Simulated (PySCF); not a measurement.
PySCF input file for B2F3, SMILES B(F)(F)[B]F (connectivity only; charge and spin as stated), charge +1, multiplicity 1, r2SCAN/def2-TZVPD. Geometry optimised at ωB97X-D3(BJ)/def2-SVP. The spin state was assumed, not searched. The isomer is the one that the SMILES or the coordinates give; other isomers of the formula were not compared. One conformer was computed; it need not be the lowest.

```python
import numpy as np
from pyscf import gto, scf, dft, lo
from pyscf.data import radii
from pyscf.prop.polarizability import rks as pol

mol = gto.M(
    atom='''
    F    -0.00000000   -0.00000000   -2.30412695
    B     0.00000000   -0.00000000   -1.07919610
    B    -0.00000000    0.00000000    0.69851503
    F     0.00000000    1.15963373    1.25780821
    F     0.00000000   -1.15963373    1.25780822
    ''',
    basis='def2-TZVPD',
    charge=1,
    spin=0,
    symmetry=True,
    max_memory=1600,
    verbose=4,
)
mf = dft.RKS(mol, xc='r2scan').density_fit(auxbasis='def2-universal-jkfit')
mf.grids.level = 4
mf.conv_tol = 1e-10
mf.max_cycle = 100
mf.kernel()
mf.analyze()

# [left out here: the lines that compute and print the populations, bond orders and multipoles]
```

Log of the run:

```
PySCF version 2.14.0

[INPUT] verbose = 4
[INPUT] num. atoms = 5
[INPUT] num. electrons = 36
[INPUT] charge = 1
[INPUT] spin (= nelec alpha-beta = 2S) = 0
[INPUT] symmetry True subgroup None
[INPUT] Mole.unit = angstrom
[INPUT] Symbol           X                Y                Z      unit          X                Y                Z       unit  Magmom
[INPUT]  1 F      0.000000000000   0.000000000000  -2.304126950000 AA    0.000000000000   0.000000000000  -4.354168891729 Bohr   0.0
[INPUT]  2 B      0.000000000000   0.000000000000  -1.079196100000 AA    0.000000000000   0.000000000000  -2.039385063699 Bohr   0.0
[INPUT]  3 B      0.000000000000   0.000000000000   0.698515030000 AA    0.000000000000   0.000000000000   1.320002100592 Bohr   0.0
[INPUT]  4 F      0.000000000000   1.159633730000   1.257808210000 AA    0.000000000000   2.191390154508   2.376913034129 Bohr   0.0
[INPUT]  5 F      0.000000000000  -1.159633730000   1.257808220000 AA    0.000000000000  -2.191390154508   2.376913053027 Bohr   0.0

nuclear repulsion = 131.426686370552
point group symmetry = C2v
symmetry origin: [ 0.00000000e+00  0.00000000e+00 -1.53221042e-09]
symmetry axis x: [1. 0. 0.]
symmetry axis y: [0.00000000e+00 1.00000000e+00 1.73034018e-09]
symmetry axis z: [ 0.00000000e+00 -1.73034018e-09  1.00000000e+00]
num. orbitals of irrep A1 = 79
num. orbitals of irrep A2 = 25
num. orbitals of irrep B1 = 38
num. orbitals of irrep B2 = 52
number of shells = 68
number of NR pGTOs = 269
number of NR cGTOs = 194
basis = def2-TZVPD
ecp = {}


[settings echo left out]
init E= -349.878099185224
HOMO (A1) = -0.3891506095332  LUMO (B1) = -0.133359090256404  gap/eV = 6.96044
cycle= 1 E= -348.921871483805  delta_E= 0.956  |g|= 0.768  |ddm|=  2.1
HOMO (B2) = -0.536331110398947  LUMO (B1) = -0.431202064132888  gap/eV = 2.86071
cycle= 2 E= -348.517550940642  delta_E= 0.404  |g|= 1.76  |ddm|= 1.42
HOMO (A1) = -0.617663468960874  LUMO (B1) = -0.39652476100559  gap/eV = 6.01749
cycle= 3 E= -349.024444463045  delta_E= -0.507  |g|= 0.0746  |ddm|= 0.827
HOMO (A1) = -0.616362199428927  LUMO (B1) = -0.389058503083353  gap/eV = 6.18525
cycle= 4 E= -349.02434285797  delta_E= 0.000102  |g|= 0.0806  |ddm|= 0.128
HOMO (A1) = -0.612040784184885  LUMO (B1) = -0.388824843589466  gap/eV = 6.07402
cycle= 5 E= -349.025289417666  delta_E= -0.000947  |g|= 0.00962  |ddm|= 0.054
HOMO (A1) = -0.613029268183503  LUMO (B1) = -0.389726376877171  gap/eV = 6.07638
cycle= 6 E= -349.025303171058  delta_E= -1.38e-05  |g|= 0.00162  |ddm|= 0.00841
HOMO (A1) = -0.613009543384415  LUMO (B1) = -0.389534221117523  gap/eV = 6.08107
cycle= 7 E= -349.025303705007  delta_E= -5.34e-07  |g|= 0.000232  |ddm|= 0.00335
HOMO (A1) = -0.612997588968241  LUMO (B1) = -0.389537749304278  gap/eV = 6.08065
cycle= 8 E= -349.025303714597  delta_E= -9.59e-09  |g|= 6.24e-05  |ddm|= 0.000344
HOMO (A1) = -0.613001349196665  LUMO (B1) = -0.389537386346428  gap/eV = 6.08076
cycle= 9 E= -349.025303715398  delta_E= -8e-10  |g|= 9.26e-06  |ddm|= 0.000146
HOMO (A1) = -0.612999667197975  LUMO (B1) = -0.389536866114178  gap/eV = 6.08073
cycle= 10 E= -349.025303715416  delta_E= -1.82e-11  |g|= 1.46e-06  |ddm|= 1.16e-05
HOMO (A1) = -0.612999684280965  LUMO (B1) = -0.389537091205704  gap/eV = 6.08073
Extra cycle  E= -349.025303715415  delta_E= 5.68e-13  |g|= 2.42e-06  |ddm|= 5.05e-06
converged SCF energy = -349.025303715415
**** SCF Summaries ****
Total Energy =                        -349.025303715415248
Nuclear Repulsion Energy =             131.426686370551806
One-electron Energy =                 -735.170769978028261
Two-electron Energy =                  254.718779892061207
Two-electron Coulomb Energy =          293.843617933417875
DFT Exchange-Correlation Energy =      -39.124838041356661
HOMO-LUMO gap [eV] =                     6.080726881201102
Wave-function symmetry = A1
occupancy for each irrep:     A1   A2   B1   B2
                              10    1    2    5
**** MO energy ****
MO #1 (A1 #1), energy= -24.8720417763852 occ= 2
MO #2 (A1 #2), energy= -24.7565738667216 occ= 2
MO #3 (B2 #1), energy= -24.7565722227566 occ= 2
MO #4 (A1 #3), energy= -7.07370957045251 occ= 2
MO #5 (A1 #4), energy= -7.01414174545796 occ= 2
MO #6 (A1 #5), energy= -1.55747224351341 occ= 2
MO #7 (A1 #6), energy= -1.44966937757849 occ= 2
MO #8 (B2 #2), energy= -1.4313792334296 occ= 2
MO #9 (A1 #7), energy= -0.861938778085978 occ= 2
MO #10 (A1 #8), energy= -0.794706610801828 occ= 2
MO #11 (B1 #1), energy= -0.777695647939541 occ= 2
MO #12 (B2 #3), energy= -0.777620216605232 occ= 2
MO #13 (B2 #4), energy= -0.745343805689222 occ= 2
MO #14 (A1 #9), energy= -0.742953636526369 occ= 2
MO #15 (B1 #2), energy= -0.699885904853613 occ= 2
MO #16 (A2 #1), energy= -0.645687567098582 occ= 2
MO #17 (B2 #5), energy= -0.63472182950791 occ= 2
MO #18 (A1 #10), energy= -0.612999684280965 occ= 2
MO #19 (B1 #3), energy= -0.389537091205704 occ= 0
MO #20 (B2 #6), energy= -0.354981828083623 occ= 0
MO #21 (A1 #11), energy= -0.233546274255186 occ= 0
[...]
pop of  0 F 3s            0.00227
pop of  0 F 4s            0.00069
pop of  0 F 5s            0.00031
pop of  0 F 6s            0.00024
pop of  0 F 2px           1.75465
pop of  0 F 2py           1.76022
pop of  0 F 2pz           1.74029
pop of  0 F 3px           0.00318
pop of  0 F 3py           0.00325
pop of  0 F 3pz           0.00095
pop of  0 F 4px           0.00109
pop of  0 F 4py           0.00112
pop of  0 F 4pz           0.00080
pop of  0 F 5px           0.00022
pop of  0 F 5py           0.00028
pop of  0 F 5pz           0.00057
pop of  0 F 3dxy          0.00000
pop of  0 F 3dyz          0.00352
pop of  0 F 3dz^2         0.00951
pop of  0 F 3dxz          0.00352
pop of  0 F 3dx2-y2       0.00000
pop of  0 F 4dxy          0.00000
pop of  0 F 4dyz          0.00056
pop of  0 F 4dz^2         0.00302
pop of  0 F 4dxz          0.00054
pop of  0 F 4dx2-y2       0.00000
pop of  0 F 5dxy          0.00000
pop of  0 F 5dyz          0.00001
pop of  0 F 5dz^2         0.00036
pop of  0 F 5dxz          0.00001
pop of  0 F 5dx2-y2       0.00000
pop of  0 F 4f-3          0.00000
pop of  0 F 4f-2          0.00000
pop of  0 F 4f-1          0.00014
pop of  0 F 4f+0          0.00048
pop of  0 F 4f+1          0.00014
pop of  0 F 4f+2          0.00000
pop of  0 F 4f+3          0.00000
pop of  1 B 1s            1.99976
pop of  1 B 2s            0.97623
pop of  1 B 3s            0.00758
pop of  1 B 4s            0.00066
pop of  1 B 5s            0.00134
pop of  1 B 6s            0.00018
pop of  1 B 2px           0.22997
pop of  1 B 2py           0.23854
pop of  1 B 2pz           0.75791
pop of  1 B 3px           0.00898
pop of  1 B 3py           0.00951
pop of  1 B 3pz           0.01184
pop of  1 B 4px           0.00030
pop of  1 B 4py           0.00030
pop of  1 B 4pz           0.00453
pop of  1 B 3dxy          0.00014
pop of  1 B 3dyz          0.00160
pop of  1 B 3dz^2         0.00225
pop of  1 B 3dxz          0.00072
pop of  1 B 3dx2-y2       0.00013
pop of  1 B 4dxy          0.00004
pop of  1 B 4dyz          0.00328
pop of  1 B 4dz^2         0.00058
pop of  1 B 4dxz          0.00260
pop of  1 B 4dx2-y2       0.00002
pop of  1 B 5dxy          0.00000
pop of  1 B 5dyz          0.00220
pop of  1 B 5dz^2         0.00150
pop of  1 B 5dxz          0.00229
pop of  1 B 5dx2-y2       0.00002
pop of  1 B 4f-3          0.00000
pop of  1 B 4f-2          0.00006
pop of  1 B 4f-1          0.00098
pop of  1 B 4f+0          0.00267
pop of  1 B 4f+1          0.00071
pop of  1 B 4f+2          0.00006
pop of  1 B 4f+3          0.00000
pop of  2 B 1s            1.99968
pop of  2 B 2s            0.61226
pop of  2 B 3s            0.00773
pop of  2 B 4s            0.00085
pop of  2 B 5s            0.00189
pop of  2 B 6s            0.00009
pop of  2 B 2px           0.38516
pop of  2 B 2py           0.54947
pop of  2 B 2pz           0.70511
pop of  2 B 3px           0.00912
pop of  2 B 3py           0.01434
pop of  2 B 3pz           0.01135
pop of  2 B 4px           0.00011
pop of  2 B 4py           0.00596
pop of  2 B 4pz           0.00378
pop of  2 B 3dxy          0.00456
pop of  2 B 3dyz          0.00247
pop of  2 B 3dz^2         0.00429
pop of  2 B 3dxz          0.00026
pop of  2 B 3dx2-y2       0.00168
pop of  2 B 4dxy          0.00126
pop of  2 B 4dyz          0.00149
pop of  2 B 4dz^2         0.00204
pop of  2 B 4dxz          0.00092
pop of  2 B 4dx2-y2       0.00044
pop of  2 B 5dxy          0.00052
pop of  2 B 5dyz          0.00133
pop of  2 B 5dz^2         0.00200
pop of  2 B 5dxz          0.00112
pop of  2 B 5dx2-y2       0.00040
pop of  2 B 4f-3          0.00080
pop of  2 B 4f-2          0.00006
pop of  2 B 4f-1          0.00030
pop of  2 B 4f+0          0.00075
pop of  2 B 4f+1          0.00008
pop of  2 B 4f+2          0.00077
pop of  2 B 4f+3          0.00088
pop of  3 F 1s            1.99996
pop of  3 F 2s            1.76380
pop of  3 F 3s            0.00255
pop of  3 F 4s            0.00062
pop of  3 F 5s            0.00043
pop of  3 F 6s            0.00041
pop of  3 F 2px           1.78601
pop of  3 F 2py           1.75823
pop of  3 F 2pz           1.84468
pop of  3 F 3px           0.00240
pop of  3 F 3py           0.00138
pop of  3 F 3pz           0.00399
pop of  3 F 4px           0.00113
pop of  3 F 4py           0.00080
pop of  3 F 4pz           0.00075
pop of  3 F 5px           0.00034
pop of  3 F 5py           0.00075
pop of  3 F 5pz           0.00034
pop of  3 F 3dxy          0.00204
pop of  3 F 3dyz          0.00412
pop of  3 F 3dz^2         0.00164
pop of  3 F 3dxz          0.00075
pop of  3 F 3dx2-y2       0.00385
pop of  3 F 4dxy          0.00029
pop of  3 F 4dyz          0.00123
pop of  3 F 4dz^2         0.00045
pop of  3 F 4dxz          0.00025
pop of  3 F 4dx2-y2       0.00129
pop of  3 F 5dxy          0.00003
pop of  3 F 5dyz          0.00033
pop of  3 F 5dz^2         0.00011
pop of  3 F 5dxz          0.00006
pop of  3 F 5dx2-y2       0.00033
pop of  3 F 4f-3          0.00011
pop of  3 F 4f-2          0.00004
pop of  3 F 4f-1          0.00007
pop of  3 F 4f+0          0.00008
pop of  3 F 4f+1          0.00000
pop of  3 F 4f+2          0.00016
pop of  3 F 4f+3          0.00005
pop of  4 F 1s            1.99996
pop of  4 F 2s            1.76380
pop of  4 F 3s            0.00255
pop of  4 F 4s            0.00062
pop of  4 F 5s            0.00043
pop of  4 F 6s            0.00041
pop of  4 F 2px           1.78601
pop of  4 F 2py           1.75823
pop of  4 F 2pz           1.84468
pop of  4 F 3px           0.00240
pop of  4 F 3py           0.00138
pop of  4 F 3pz           0.00399
pop of  4 F 4px           0.00113
pop of  4 F 4py           0.00080
pop of  4 F 4pz           0.00075
pop of  4 F 5px           0.00034
pop of  4 F 5py           0.00075
pop of  4 F 5pz           0.00034
pop of  4 F 3dxy          0.00204
pop of  4 F 3dyz          0.00412
pop of  4 F 3dz^2         0.00164
pop of  4 F 3dxz          0.00075
pop of  4 F 3dx2-y2       0.00385
pop of  4 F 4dxy          0.00029
pop of  4 F 4dyz          0.00123
pop of  4 F 4dz^2         0.00045
pop of  4 F 4dxz          0.00025
pop of  4 F 4dx2-y2       0.00129
pop of  4 F 5dxy          0.00003
pop of  4 F 5dyz          0.00033
pop of  4 F 5dz^2         0.00011
pop of  4 F 5dxz          0.00006
pop of  4 F 5dx2-y2       0.00033
pop of  4 F 4f-3          0.00011
pop of  4 F 4f-2          0.00004
pop of  4 F 4f-1          0.00007
pop of  4 F 4f+0          0.00008
pop of  4 F 4f+1          0.00000
pop of  4 F 4f+2          0.00016
pop of  4 F 4f+3          0.00005
 [note: PySCF takes these on meta-Lowdin orbitals]
 ** Mulliken atomic charges  **
charge of    0F =     -0.02350
charge of    1B =      0.73054
charge of    2B =      0.66468
charge of    3F =     -0.18586
charge of    4F =     -0.18586

WARN: System has nonzero charge 1; the dipole moment is origin-dependent.
Location of origin: [0. 0. 0.]

Dipole moment(X, Y, Z, Debye):  0.00000, -0.00000, -3.44138
Mulliken charges [-0.0369  0.7746  0.6159 -0.1768 -0.1768] spin [0. 0. 0. 0. 0.]
lowdin charges [ 0.4383  0.3953 -0.4895  0.328   0.328 ] spin [0. 0. 0. 0. 0.]
meta_lowdin charges [-0.0235  0.7305  0.6647 -0.1859 -0.1859] spin [0. 0. 0. 0. 0.]
IAO charges [-0.0699  0.78    0.7298 -0.22   -0.22  ] spin [0. 0. 0. 0. 0.]
bond order F1-B2: Mayer 1.445, Wiberg (Lowdin) 2.565
bond order F1-B3: Mayer -0.051, Wiberg (Lowdin) 0.203
bond order B2-B3: Mayer 0.863, Wiberg (Lowdin) 0.736
bond order B2-F4: Mayer 0.078, Wiberg (Lowdin) 0.274
bond order B3-F4: Mayer 1.257, Wiberg (Lowdin) 2.242
bond order B2-F5: Mayer 0.078, Wiberg (Lowdin) 0.274
bond order B3-F5: Mayer 1.257, Wiberg (Lowdin) 2.242
bond order F4-F5: Mayer 0.042, Wiberg (Lowdin) 0.330
dipole / D [ 0.     -0.     -3.4414] traceless quadrupole (Buckingham) / D A [[-1.2908  0.      0.    ]
 [ 0.     -4.6684  0.    ]
 [ 0.      0.      5.9592]]
ESP charges [ 0.1068  0.5237  0.6722 -0.1513 -0.1513]
Isotropic polarizability 23.8470985487
Polarizability anisotropy 9.7156438248
```

Self-consistency was reached.
